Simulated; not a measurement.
Values are calculated unless marked as measured or tabulated.
H I, configuration 2s1 (not the ground configuration). Code: a radial shooting solver on a logarithmic mesh with Libxc functionals. Model: Dirac Kohn-Sham, exchange-only B88, spin-unpolarised, spherical densities, finite nucleus; Gaussian nuclear charge, rms radius 0.8783 fm.

Normalised radial functions P(r) = r R(r) (large component), r in bohr:

r,2s1/2
0.1304,0.0796
0.1568,0.0929
0.19,0.1084
0.2302,0.1254
0.2767,0.1428
0.3352,0.1613
0.4062,0.1791
0.4922,0.1946
0.5916,0.2051
0.7168,0.2085
0.8685,0.2009
1.044,0.1798
1.265,0.1399
1.533,0.0798
1.857,-0.0004
2.232,-0.0932
2.705,-0.2022
3.277,-0.3156
3.939,-0.4082
4.773,-0.4476
5.784,-0.4274
7.008,-0.3582
8.424,-0.2663
10.21,-0.1695
12.37,-0.0917
14.87,-0.0427
18.01,-0.0156

2s1/2: eigenvalue -1.650 eV, 1 radial node at r = 1.86 bohr, <r> = 5.87 bohr, 90 % of the charge inside 8.97 bohr.

Cost: the calculation behind this needed 0.04 s on one thread (processor not recorded).
